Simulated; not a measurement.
All-electron atom: Mc in [Rn] 5f14 6d10 7s2 7p3 (a chosen configuration; the ground configuration is not known). All-electron calculation, non-relativistic Kohn-Sham, exchange-only B88, spin-polarised, spherical densities, point nucleus; open shells are filled with parallel spins first (spin-orbit coupling, left out, can overturn this in heavy ions); relativity is left out, which matters for an element this heavy. Program: a radial shooting solver on a logarithmic mesh with Libxc functionals.

Normalised radial functions P(r) = r R(r), r in bohr:

```
   r/bohr * 6p up, o 6d down, + 7s down (the largest magnitude, 0.973, reaches the edge; | marks zero, & curves that meet)
 0.001596                             &+
   0.0026                             &+
 0.004236                             o&
   0.0069                             o &
  0.01124                             o+ *
  0.01831                             +o    *
  0.02959                           + |  o  *
  0.04821                           + |*    o
  0.07853                     *       |  +   o
   0.1279                          *o | +
   0.2084                   o    +    |           *
   0.3395                     *       |  +  o
   0.5531                  *          |  +       o
   0.8939           o       +         |                          *
    1.456   o                         |      +               *
    2.372                   o         |   *               +
    3.864                            o*          +
    6.295                             & +
    10.26                             &
```

6p up: eigenvalue -74.407 eV, 4 radial nodes at r = 0.0514, 0.138, 0.301, 0.634 bohr, <r> = 1.17 bohr, 90 % of the charge inside 1.65 bohr. 6d down: eigenvalue -26.816 eV, 3 radial nodes at r = 0.119, 0.295, 0.674 bohr, <r> = 1.42 bohr, 90 % of the charge inside 2.07 bohr. 7s down: eigenvalue -8.073 eV, 6 radial nodes at r = 0.0166, 0.0605, 0.145, 0.301, 0.598, 1.28 bohr, <r> = 2.71 bohr, 90 % of the charge inside 3.95 bohr.

Run time: the calculation behind this took 0.54 s on one thread (processor not recorded).
